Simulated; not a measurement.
One change: `CC#[C][GeH3]` becomes `CC#C[O][GeH3]`.

PBE0-D4/def2-TZVP geometries, multiplicity 1.

Scalar relativity is left out up to krypton.

```tsv
property	`CC#[C][GeH3]`
HOMO–LUMO gap (PBE0/def2-TZVPP) / eV	8.12
HOMO energy (PBE0/def2-TZVPP) / eV	-7.59
LUMO energy (PBE0/def2-TZVPP) / eV	0.53
LUMO energy (PBE/def2-TZVPP) / eV	-0.39
HOMO–LUMO gap (ωB97M-V/def2-TZVPP) / eV	12.32
HOMO energy (B3LYP/def2-TZVPP) / eV	-7.35
```

Q: Give the same properties after the change, and the shifts. (Best estimate.)

A: the program gave:
| property | `CC#C[O][GeH3]` | shift |
| --- | --- | --- |
| HOMO–LUMO gap (PBE0/def2-TZVPP) / eV | 6.14 | -1.98 |
| HOMO energy (PBE0/def2-TZVPP) / eV | -6.45 | 1.14 |
| LUMO energy (PBE0/def2-TZVPP) / eV | -0.31 | -0.84 |
| LUMO energy (PBE/def2-TZVPP) / eV | -1.22 | -0.83 |
| HOMO–LUMO gap (ωB97M-V/def2-TZVPP) / eV | 10.21 | -2.11 |
| HOMO energy (B3LYP/def2-TZVPP) / eV | -6.23 | 1.12 |

With PBE0 the HOMO rises by 1.14 eV and the LUMO falls by 0.84 eV, so the gap narrows by about 1.98 eV. PBE moves the HOMO by 1.17 eV and ωB97M-V by 1.13 eV.

B3LYP here is the variant with VWN-RPA as its local correlation; programs differ in this.

Positive LUMOs are unbound, so they and the gaps depend on the basis.

Wall-clock times of runs on species here (10 to 11 atoms): PBE0-D4/def2-TZVPP single point (2 runs), 1.8 to 3.3 s each; wB97M-V/def2-TZVPP single point (2 runs), 7 to 13 s each; PBE0-D4/def2-TZVP relaxation (2 runs), 9.5 to 26 s each. They ran on 4 threads of Arm Neoverse V1 or Arm Neoverse V2. The hosts were shared with other jobs. The program was a development build.
